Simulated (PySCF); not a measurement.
Species: 4-nitrophenolate, C6H4NO3 (charge -1).
Numbering: `[O:1]=[N+:2]([O-:3])[c:4]1[cH:5][cH:6][c:7]([O-:8])[cH:9][cH:10]1` (hydrogens: H11 on C5; H12 on C6; H13 on C9; H14 on C10)

Theory: PBE0-D3(BJ)/def2-SVP geometry optimisation, gas phase in PySCF 2.14.0.

**Question.** Give the optimised bond lengths and angles.

**Answer.** 
```
           bond  length (Å)
   O1=N2, N2–O3       1.232
          N2–C4       1.413
  C4–C5, C4–C10       1.413
  C5–C6, C9–C10       1.371
   C6–C7, C7–C9       1.459
          C7–O8       1.242
C5–H11, C10–H14       1.092
 C6–H12, C9–H13       1.094
```

Bonds in one row agree within 0.01 Å and their mean is given. A selection of angles:
```
    angle  degrees
 O1–N2–O3    122.0
 O1–N2–C4    119.0
 N2–C4–C5    120.3
C5–C4–C10    119.3
 C4–C5–C6    120.5
 C5–C6–C7    122.9
 C6–C7–O8    123.0
 C6–C7–C9    114.0
```

Torsions: O1–N2–C4–C5 -179° (antiperiplanar).

The 6 C–C bonds span 1.371 Å (C5–C6, aromatic) to 1.459 Å (C6–C7, aromatic), a spread of 0.088 Å. C7 (aromatic carbon bearing oxygen) is planar (angles 123.0°, 123.0° and 114.0°, sum 360.0°, 0.00 Å off the plane of its three neighbours). The 6-membered ring C4–C5–C6–C7–C9–C10 has internal angles of 114.0° to 122.9° (sum 720°, against 720° for a flat polygon); it is planar, 0.00 Å rms from its mean plane, widest ring torsion 0°. N2 (nitro nitrogen) is planar (angles 122.0°, 119.0° and 119.0°, sum 360.0°, 0.00 Å off the plane of its three neighbours). C5 (aromatic CH carbon) is planar (angles 121.8°, 120.5° and 117.7°, sum 360.0°, 0.00 Å off the plane of its three neighbours). The 10 heavy atoms lie in one plane (0.007 Å rms). C6 (aromatic CH carbon) is planar (angles 122.9°, 120.9° and 116.3°, sum 360.0°, 0.00 Å off the plane of its three neighbours).

Point group: C2v (every atom within 0.08 Å of its image). No frequency check. The geometry's basis has no diffuse functions, a weakness for an anion.

The PBE0-D3(BJ)/def2-SVP geometry optimisation behind this (14 atoms in its input) took 1.8 min on one thread of Arm Neoverse V1, with a peak memory of 0.64 GiB. The host was shared with other jobs, which can slow a run.
